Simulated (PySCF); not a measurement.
Two-component Hartree-Fock for Ac⁷⁹⁺ (actinium, charge +79)

Start: [Ne]. Calculated with PySCF 2.14 in an even-tempered Gaussian basis (16 s from 73 bohr⁻², ratio 2.4; 13 p from 94 bohr⁻², ratio 2.4; 5 d from 320 bohr⁻², ratio 2.6; 4 f from 490 bohr⁻², ratio 2.6): generalised Hartree-Fock with the X2C-1e Hamiltonian and a Gaussian nucleus; one run each with spin-orbit coupling (SO) switched off, then screened by Boettger's factors.

| spinor shell | electrons | ε, spin-free (eV) | ε, screened SO (eV) | weight of nominal j (screened SO) | rms radius, screened SO (bohr) |
| --- | --- | --- | --- | --- | --- |
| 1s1/2 | 2 | -115454.4 | -115407.1 | 1.000 | 0.0160 |
| 2s1/2 | 2 | -27525.7 | -27513.8 | 1.000 | 0.0640 |
| 2p1/2 | 2 | -24403.4 | -26868.7 | 1.000 | 0.0536 |

Q: Where does 2p3/2 lie, and what is the 2p spin-orbit splitting (screened SO)?

A: At -23512.6 eV, 3356.1 eV above 2p1/2.

| quantity | spin-free | screened SO |
| --- | --- | --- |
| E (hartree) | -16753.42067 | -16805.49274 |
| M_J | 0 | 0 |
| ⟨J²⟩ | 0.000 | 0.000 |
| ⟨L²⟩ | 0.000 | 0.082 |
| ⟨S²⟩ | 0.000 | 0.082 |

Breit and QED terms are absent; they matter most for the inner s and p1/2 levels.

Densities and radii are taken from the X2C orbitals without a picture-change correction, which distorts them close to the nucleus.

Without spin-orbit coupling the j labels of p, d and f shells carry no meaning; the spin-free column gives the mean over the occupied spinors of each nl shell.
